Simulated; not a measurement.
cis-Fe(SiCl3)2(CO)4 (FeSi₂C₄Cl₆O₄). Total charge 0; singlet. Geometry PBE-D4/def2-SVP, basis def2-TZVP.

```
atom   x (Å)   y (Å)   z (Å)
  C1  -1.456  -1.023  -1.460
  C2  -1.757  -0.955   1.146
  C3  -1.251   1.311  -0.217
  C4   0.583  -1.721   0.156
 Cl5   2.041  -0.393   2.672
 Cl6   1.427   2.566   1.251
 Cl7  -0.805   1.203   3.264
 Cl8   1.192  -1.007  -3.206
 Cl9   0.896   2.201  -2.414
Cl10   3.076   0.247  -0.807
Fe11  -0.556  -0.342  -0.053
 O12  -2.088  -1.458  -2.321
 O13  -2.544  -1.392   1.865
 O14  -1.742   2.349  -0.323
 O15   1.274  -2.636   0.281
Si16   0.562   0.741   1.750
Si17   1.148   0.311  -1.584
```

| run | HOMO (eV) | LUMO (eV) |
| --- | --- | --- |
| A | -8.66 | -2.19 |
| B | -10.45 | 1.04 |
| C | -7.58 | -3.23 |
| D | -7.87 | -3.12 |

Single mean-field runs in def2-TZVP are fitted with def2-universal-jkfit. Another isomer (singlet) lies 0.05 eV lower at PBE0-D4/def2-TZVP; other spin states weren't run for this one.

The runs used HF, PBE, PBE0, r2SCAN. Estimate which is which.

A PBE0 (25 % exact exchange); B HF (100 % exact exchange); C PBE (0 % exact exchange); D r2SCAN (0 % exact exchange). Exact exchange lowers occupied and raises empty levels; among semilocal functionals meta-GGAs tend to open the gap a little, and such runs are hard to tell apart. The gap grows from 4.35 eV (PBE) to 11.49 eV (HF).

Timing: 4 timed runs behind this (inputs of 17 atoms) took 2.6 to 3.7 s of wall time each, on one NVIDIA H100 GPU, with 2 threads of AMD EPYC 7R13. For example: PBE0-D4/def2-TZVP single point, 3.2 s; PBE-D4/def2-TZVP single point, 3.5 s. This isn't a like-for-like benchmark. The hosts and some GPUs were shared, and the program was a development build.
